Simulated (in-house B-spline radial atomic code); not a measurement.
**U IV (U3+): [Ne] 3s1 3p6 3d10 4s2 4p6 4d10 4f14 5s2 5p6 5d10 5f4 6s2 6p6 (with a hole in an inner shell)**

Level of theory: Dirac-Hartree-Fock, average of configuration, Fermi nucleus of rms radius 5.8571 fm; calculated with a radial B-spline atomic code at the basis-set limit.

Z_r = [3n² - l(l+1)]/(2<r>); Z_e = n√(-2ε); the last column is Slater's effective charge. Values are occupation-weighted means over j. An effective charge above Z reflects the relativistic contraction of the inner shells.

```
shell  electrons   ε (eV)  <r> (bohr)     Z_r    Z_e  Slater
   1s          2  -116600     0.01366  109.83  92.57   91.70
   2s          2   -22062     0.05654  106.12  80.54   87.85
   2p          6   -18706     0.05259   95.08  74.16   87.85
   3s          1  -5723.8      0.1471   91.78  61.53   81.10
   3p          6  -4743.3        0.15   83.34  56.01   81.10
   3d         10  -3772.9      0.1378   76.19  49.96   71.85
   4s          2  -1531.5      0.3176   75.56  42.44   65.10
   4p          6  -1207.5       0.339   67.85  37.68   65.10
   4d         10   -835.1      0.3527   59.54  31.34   53.85
   4f         14  -459.85      0.3468   51.90  23.25   42.45
   5s          2  -375.12      0.6643   56.45  26.25   35.35
   5p          6  -269.63      0.7388   49.40  22.26   35.35
   5d         10  -142.15       0.868   39.74  16.16   21.85
   6s          2  -81.605       1.474   36.64  14.69   11.85
   6p          6  -52.683       1.753   30.23  11.81   11.85
   5f          4  -33.824       1.313   23.99   7.88   13.95
```

The least bound orbital is 5f7/2 at -33.43 eV, while the most diffuse is 6p3/2 (<r> = 1.821 bohr against 1.326 bohr): energy order and size order differ. The part-filled 3s shell lies below the filled 6p shell in orbital energy.

Spin-orbit splittings of the orbital energies (j = l + 1/2 above j = l - 1/2 when positive): 2p 3837 eV, 3p 898.7 eV, 3d 181.6 eV, 4p 240.3 eV, 4d 44.87 eV, 4f 11.93 eV, 5p 57.39 eV, 5d 8.881 eV, 6p 10.34 eV, 5f 0.925 eV.

For the 1s electron the small component carries 12.7 % of the norm, the zero-frequency Breit interaction raises the level by 507.9 eV, self-energy by 350 eV, and vacuum polarisation lowers it by 87.2 eV.

The calculation behind this took 1.3 s of wall time on one thread (processor not recorded).
